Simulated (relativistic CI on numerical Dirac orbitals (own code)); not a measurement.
## Hs107+: computed level list

Method of calculation: Dirac equation for one electron, model QED (radiative potential, 1s self-energy scaled to tabulated hydrogen-like ionisation energies) (own radial code, finite nucleus).

Configurations in the expansion: 1s, 2s, 2p, 3s, 3p, 3d, 4s, 4p, 4d, 4f, 5s, 5p, 5d, 5f, 5g, 6s, 6p, 6d. Levels of other configurations are missing.

The lowest level is 1s ²S1/2, with 100 % of that term; Hund's rules for 1s give ²S with J = 1/2, in agreement.

```tsv
No.	Configuration	Term	J	E (eV)	%	Landé g	Lifetime (s)
1	1s	²S	1/2	0	100	1.497	
2	2p	²P°	1/2	143265	100	0.531	1.11e-17
3	2s	²S	1/2	143527	100	1.869	
4	2p	²P°	3/2	153598	100	1.248	1.42e-17
5	3p	²P°	1/2	173216	100	0.609	4.34e-17
6	3s	²S	1/2	173292	100	1.946	3.30e-16
7	3d	²D	3/2	176291	100	0.761	8.55e-17
8	3p	²P°	3/2	176297	100	1.295	4.41e-17
9	3d	²D	5/2	176974	100	1.164	1.08e-16
10	4p	²P°	1/2	183207	100	0.635	1.08e-16
11	4s	²S	1/2	183238	100	1.972	5.55e-16
12	4d	²D	3/2	184477	100	0.778	1.91e-16
13	4p	²P°	3/2	184480	100	1.312	1.01e-16
14	4f	²F°	5/2	184769	100	0.836	4.72e-16
15	4d	²D	5/2	184770	100	1.180	2.45e-16
16	4f	²F°	7/2	184904	100	1.123	5.11e-16
17	5p	²P°	1/2	187635	100	0.647	2.18e-16
18	5s	²S	1/2	187651	100	1.983	9.47e-16
19	5d	²D	3/2	188273	100	0.786	3.62e-16
20	5p	²P°	3/2	188274	100	1.320	1.94e-16
21	5f	²F°	5/2	188422	100	0.844	8.92e-16
22	5d	²D	5/2	188423	100	1.187	4.65e-16
23	5g	²G	7/2	188492	100	0.876	1.62e-15
24	5f	²F°	7/2	188492	100	1.130	9.70e-16
25	5g	²G	9/2	188533	100	1.099	1.68e-15
26	6p	²P°	1/2	189964	100	0.653	3.83e-16
27	6s	²S	1/2	189973	100	1.989	1.53e-15
28	6d	²D	3/2	190327	100	0.790	6.15e-16
29	6p	²P°	3/2	190328	100	1.324	3.33e-16
30	6d	²D	5/2	190414	100	1.191	7.91e-16
```

Energies count from the lowest computed level; ° marks odd parity; lifetimes are radiative, by E1, M1, E2, M2 decay to levels of this space only; some are left blank where a channel outside the calculation adds to the decay or the decay crosses a small, uncertain gap.

Cost: a run of the calculation behind this needed 2.3 s of wall time on one thread (processor not recorded).
